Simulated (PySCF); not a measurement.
**Spectroscopy problems**

[PySCF 2.14: coordinates at the GFN2-xTB level; shieldings: GIAO PBE0/pcSseg-1; a single conformation; isolated molecule; relativity neglected; equivalent nuclei averaged]

Chemical shifts δ = σref − σ; TMS for ¹H (31.72 ppm), ¹³C (186.93 ppm), all at this level. Splittings of carbon signals by F and P are missing where no couplings were computed. Where no couplings were computed, multiplicities follow the n + 1 count of equivalent neighbours, and m marks all less simple cases (inequivalent or close neighbours, rings, F or P nearby). Shifts are as computed. Against solution values, carbons near 30 ppm lie about +3 ppm off and those near 130 ppm about +5 ppm; carbons on Cl a further +6 ppm. Of 1309 compounds with measured shifts, 239 miss one by over three times the rms of a fit or turn the order of signals round; such compounds aren't used in these exercises. Carbons bonded to Cl come out too deshielded.

Q: C$_{4}$H$_{6}$ClF$_{3}$Si. ¹H NMR (400 MHz, computed): δ 5.75 (m, 1H), 2.75 (m, 1H), 2.34 (m, 1H), 2.17 (m, 1H), 1.78 (m, 1H), 1.77 (m, 1H). ¹³C{¹H} NMR (computed): δ 137.3, 45.8, 21.2, 17.8. What is it?

A: `C(F)(F)(F)[C@@H]1CC[Si@H]1Cl`. The formula gives 1 degree of unsaturation (1 ring in the answer). 4 carbon signals for 4 carbons: no two carbons are equivalent. Carbon types of the structure: 1 × C, 1 × CH, 2 × CH2, leaving 1 H on heteroatoms. δC 137.3: CF3 carbon; 3 electronegative neighbours deshield it. δC 45.8: sp3 CH bonded to Si. δC 17.8: sp3 CH2 in a ring; saturated and bonded to C and H only. δH 2.34, 2.17: hydrogen on an sp3 CH2 in a ring.

The data come from this structure; uniqueness wasn't tested.

Q: C$_{4}$H$_{6}$ClF$_{3}$Si. ¹H NMR (400 MHz, computed): δ 5.30 (m, 1H), 4.67 (m, 1H), 2.60 (m, 2H), 1.75 (m, 2H). ¹³C{¹H} NMR (computed): δ 138.7 (C), 60.2 (CH), 30.0 (CH2). What is it?

A: SMILES FC(F)(F)[Si@H]1C[C@H](Cl)C1. Rings plus π bonds: 1 (1 ring in the answer). 3 carbon signals for 4 carbons: some carbons are equivalent by symmetry or fast rotation. Carbon types of the structure: 1 × C, 1 × CH, 2 × CH2, leaving 1 H on heteroatoms. δC 138.7: CF3 carbon; 3 electronegative neighbours deshield it. δC 60.2: sp3 CH bonded to Cl; deshielded by the electronegative neighbour. δH 5.30: hydrogen on a silicon bonded to 3 C, in a 4-membered ring. δH 4.67: hydrogen on an sp3 CH bonded to Cl; its carbon carries Cl, which withdraws density.

The shifts were computed for this structure.

Two timed runs behind this (PBE0/pcSseg-1 NMR shielding; inputs of 15 atoms) needed 60 s of wall time each, on one thread of Arm Neoverse N1. The hosts were shared with other jobs, which can slow a run.
